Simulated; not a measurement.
Consider the ligand exchange at the Si–S bond: `S[SiH2]S` + `BNC` → `BN(C)[SiH2]S` + H₂S.

Program: an electronic-structure code. Geometries: PBE0-D4/def2-TZVP. ΔE: electronic, gas phase. CCSD(T)/CBS is the MP2 limit (def2-TZVPP, def2-QZVPP) plus CCSD(T) − MP2 in def2-TZVPP, frozen cores. This one scheme is used for every species. One conformer a species, not always the lowest.

`S[SiH2]S`:

```xyz
7

S    -0.421    1.607    0.705
Si   -0.121   -0.158   -0.461
S     1.883   -0.819   -0.203
H    -1.752    1.433    0.792
H    -1.123   -1.169   -0.041
H    -0.234    0.081   -1.920
H     1.768   -0.975    1.128
```

`BNC`:

Cartesian coordinates in Å:
```
B 0.640 -1.039 -0.704
N -0.399 -0.284 -0.189
C -0.289 0.910 0.615
H 1.768 -0.700 -0.482
H 0.380 -2.009 -1.356
H -1.349 -0.566 -0.374
H 0.766 1.141 0.763
H -0.764 1.768 0.129
H -0.753 0.778 1.597
```

`BN(C)[SiH2]S`:

Z-matrix (Å, degrees):
```
C
N 1 1.461
H 1 1.095 2 111.2
H 1 1.090 2 109.6 3 120.0
H 1 1.095 2 111.2 3 -120.2
Si 2 1.752 1 112.9 3 62.9
B 2 1.396 1 121.4 3 -119.2
S 6 2.119 2 115.3 1 -172.8
H 6 1.485 2 108.7 1 -55.3
H 6 1.486 2 107.4 1 62.8
H 7 1.200 2 118.8 1 0.6
H 7 1.195 2 119.9 1 -179.1
H 8 1.344 6 94.9 2 -68.8
```

H₂S:

Cartesian coordinates in Å:
```
S -0.556 -0.155 0.225
H 0.672 -0.682 0.338
H -0.116 0.837 -0.563
```

| species | MP2/CBS(def2) energy (Eh) |
| --- | --- |
| `S[SiH2]S` | -1087.01083 |
| `BNC` | -121.13042 |
| `BN(C)[SiH2]S` | -809.19273 |
| H₂S | -398.94045 |

Question: Work out ΔE.

Answer: ΔE = (-809.19273) + (-398.94045) − (-1087.01083) − (-121.13042) = 0.00807 Eh = +21.2 kJ/mol. CCSD(T)/CBS gives +20.2 kJ/mol.

Largest T1 diagnostic among the species: 0.012.

In def2-TZVPP, CCSD(T) changes the Hartree–Fock value by −8.0 kJ/mol (the triples alone add −0.7 kJ/mol) and MP2 changes it by −7.1 kJ/mol. The D4 term adds −7.8 kJ/mol with B3LYP and −4.6 kJ/mol with PBE0; it sums over pairs of atoms, weighted by their polarisabilities, and B3LYP, whose exchange is more repulsive, gets the larger term.

B3LYP here is the variant with VWN-RPA as its local correlation; programs differ in this.

Wall-clock times of runs on species here (3 to 13 atoms): PBE0-D4/def2-TZVPP single point (4 runs), 0.25 to 4.4 s each on 2 to 4 threads; CCSD(T)/def2-QZVPP single point, 8 s on 2 threads; PBE0-D4/def2-TZVP relaxation (4 runs), 0.6 to 43 s each on 2 to 4 threads; MP2/def2-QZVPP single point (3 runs), 4.6 to 45 s each on 2 to 4 threads; CCSD(T)/def2-TZVPP single point (4 runs), 0.3 s to 4.6 min each on 2 to 4 threads; PBE0-D4/def2-TZVP vibrational analysis (3 runs), 2.9 to 75 s each on 2 to 4 threads. They ran on Arm Neoverse V1 or Arm Neoverse V2 (where recorded). Some hosts were shared, so the times are rough. The program was a development build.
